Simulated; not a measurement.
Reaction (formal exchange of groups at the Se–Ge bond): `[F][Ge]([F])([Cl])[SeH]` + `[CH3][Zn][F]` → `[F][Zn][CH2][SeH]` + `[F][GeH]([F])[Cl]`

Calculated with an electronic-structure code (gas phase, PBE0-D4/def2-TZVP geometries, no zero-point term in ΔE). CBS: MP2 limit from def2 TZ/QZ plus the TZ coupled-cluster correction, frozen cores. Functionals use def2-TZVPP. For Ge, Se outer-core shells are correlated without core-valence functions, which leaves a few kJ/mol of doubt a bond. Scalar relativity is left out up to krypton. One conformer a species, not always the lowest.

```csv
level,ΔE (kcal/mol)
BLYP-D4,27.8
revPBE,27.0
r2SCANh,28.0
BHLYP,26.8
CCSD/def2-SVP,25.3
CCSD/def2-TZVPP,25.6
HF/def2-QZVPP,24.9
MP2/def2-QZVPP,26.6
```

(1) What does CCSD(T)/CBS give? (An estimate is asked.)

Largest T1 diagnostic among the species: 0.016.

Answers

(1) Computed: +26.2 kcal/mol. The listed levels differ from it by 1.6, 0.8, 1.8, 0.6, -0.9, -0.6, -1.3, 0.4 kcal/mol.

Leaving LDA and LC-ωPBE aside and taking each functional with its dispersion term where it has one, the values, not all of them listed here, spread over 2.0 kcal/mol, from ωB97X-V to r2SCAN-D4. At CCSD(T), def2-SVP lies −0.8 kcal/mol from the extrapolated value and def2-TZVPP −0.4 kcal/mol.

CCSD(T)/CBS has its own doubt, a few kJ/mol and more with outer-core shells, so smaller differences from it don't rank the levels.

Wall-clock times of runs on species here (5 to 7 atoms): BLYP-D4/def2-TZVPP single point (4 runs), 0.65 to 2.2 s each; r2SCAN-D4/def2-TZVPP single point (4 runs), 1.4 to 5.5 s each; MP2/def2-QZVPP single point (2 runs), 15 to 16 s each; PBE0-D4/def2-TZVP vibrational analysis (4 runs), 15 s to 2.5 min each. They ran on 2 to 4 threads of Intel Xeon 6975P-C (where recorded). Some hosts were shared, so the times are rough. The program was a development build.
